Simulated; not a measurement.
The gradient vanishes at this geometry of [GeBr2]+ (point group C2v).

```xyz
3

Ge    -0.0018    -0.0004     0.7281
Br     1.0895    -1.6161    -0.3623
Br    -1.0876     1.6166    -0.3658
```
Charge +1, spin multiplicity 2.

### Question
Minimum or saddle, according to r2SCAN/def2-TZVP, unrestricted?

### Answer
Minimum. Modes (cm⁻¹): 90, 284, 361. No other multiplicity that converged ends lower. At this point <S²> = 0.76.
